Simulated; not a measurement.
Relaxations of different proposals for one formula. Ga(Me)2(NH2), drawn as [CH3][Ga]([CH3])[NH2]. Multiplicity 1 throughout.

Atoms are numbered as in this geometry, which each start damages in one way:

```xyz
12

Ga     0.0965    -0.0305     0.0778
C     -1.4036    -1.3956    -0.0752
H     -1.0297    -2.3384    -0.4820
H     -2.2028    -1.0363    -0.7270
H     -1.8288    -1.6039     0.9091
C      0.2433     1.7632    -0.8691
H      0.8890     1.6843    -1.7469
H      0.6722     2.5164    -0.2041
H     -0.7362     2.1127    -1.2050
N      1.4478    -0.4472     1.2355
H      2.2789     0.1123     1.3832
H      1.5735    -1.3373     1.7037
```
Charge 0, spin multiplicity 1.

Level of theory: PBE0/def2-TZVP, restricted.

```json
[
 {"": "A", "start": "bond Ga1-N10 stretched by 0.9 A", "first stationary point": "minimum", "final structure": "same bonds", "point group": "C2v", "ΔE (kcal/mol)": "0.0"},
 {"": "B", "start": "every atom displaced at random, sigma 0.30 A", "first stationary point": "minimum", "final structure": "same bonds", "point group": "C2v", "ΔE (kcal/mol)": "0.0"},
 {"": "C", "start": "positions of Ga1 and C2 exchanged", "first stationary point": "minimum", "final structure": "lost Ga–C, Ga–N, C–H, C–H …; formed Ga–H, Ga–H, Ga–H, C–C … (bonds: 1 C–C, 1 C–Ga, 3 C–H, 1 C–N, 3 Ga–H, 2 H–N)", "point group": "Cs", "ΔE (kcal/mol)": "54.4"},
 {"": "D", "start": "all coordinates scaled by 1.25", "first stationary point": "minimum", "final structure": "same bonds; against A: another conformation or arrangement", "point group": "C1", "ΔE (kcal/mol)": "0.0"},
 {"": "E", "start": "every atom displaced at random, sigma 0.10 A", "first stationary point": "minimum", "final structure": "same bonds", "point group": "C2v", "ΔE (kcal/mol)": "0.0"},
 {"": "F", "start": "all coordinates scaled by 0.88", "first stationary point": "minimum", "final structure": "same bonds; against A: another conformation or arrangement", "point group": "C1", "ΔE (kcal/mol)": "0.0"},
 {"": "G", "start": "positions of Ga1 and N10 exchanged", "first stationary point": "minimum", "final structure": "C[N](C)[GaH2]", "point group": "C2v", "ΔE (kcal/mol)": "29.8"}
]
```

ΔE is the electronic energy of the final structure above the lowest one found. Bonds are judged by distance (1.2 times the sum of covalent radii, 1.32 for bridging hydrogen, 1.5 where pieces are held stiffly; atoms across a flat four-ring of two O, N, S or halogen bridges, and doubly bridged s-block atoms, are not joined). These are local relaxations, not a global search.
